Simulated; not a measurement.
Reactions of `BC1BNC1`.

Isolated molecules relaxed with PBE0-D4/def2-TZVP; ΔE leaves out vibrations. CBS: MP2 limit from def2 TZ/QZ plus the TZ coupled-cluster correction, frozen cores. This one scheme is used for every species, atoms too. Functionals use def2-TZVPP. No spin–orbit coupling; open shells (•) take unrestricted orbitals. Spin–orbit coupling would lower the free atoms: a little for B, C. One conformer a species, not always the lowest.

| reaction | CCSD(T)/CBS(def2) (kJ/mol) |
| --- | --- |
| `BC1BNC1` + `N=CCl` → `B/N=C\Cl` + `B1CCN1` | ? |
| `BC1BNC1` + `CCCO` → `BOCCC` + `B1CCN1` | ? |
| `BC1BNC1` → 2 B• + 2 C• + 7 H• + N• | 4661 |
| `BC1BNC1` + `[OH][Al]([OH])[F]` → `B[O][Al]([OH])[F]` + `B1CCN1` | -105 |
| `BC1BNC1` + `CN[SiH2]Cl` → `BN(C)[SiH2]Cl` + `B1CCN1` | -107 |
| `BC1BNC1` + H₂ → `B1CCN1` + BH₃ | 19 |
| `BC1BNC1` + `C=CS` → `BSC=C` + `B1CCN1` | -77 |
| `BC1BNC1` + `CCN[SiH2]Cl` → `BN(CC)[SiH2]Cl` + `B1CCN1` | -106 |

Task: Fill in the missing values. (Best estimate.)

Result: Computed: `BC1BNC1` + `N=CCl` → `B/N=C\Cl` + `B1CCN1`: -84.8 kJ/mol; `BC1BNC1` + `CCCO` → `BOCCC` + `B1CCN1`: -119.7 kJ/mol.

Largest T1 diagnostic: 0.014, for `B/N=C\Cl`.

Wall-clock times of runs on species here: PBE0-D4/def2-TZVP vibrational analysis (14 runs), 0.15 s to 3.1 min each. They ran on 2 to 4 threads of various AMD EPYC, Arm Neoverse and Intel Xeon processors (where recorded). Some shared hosts; development build.
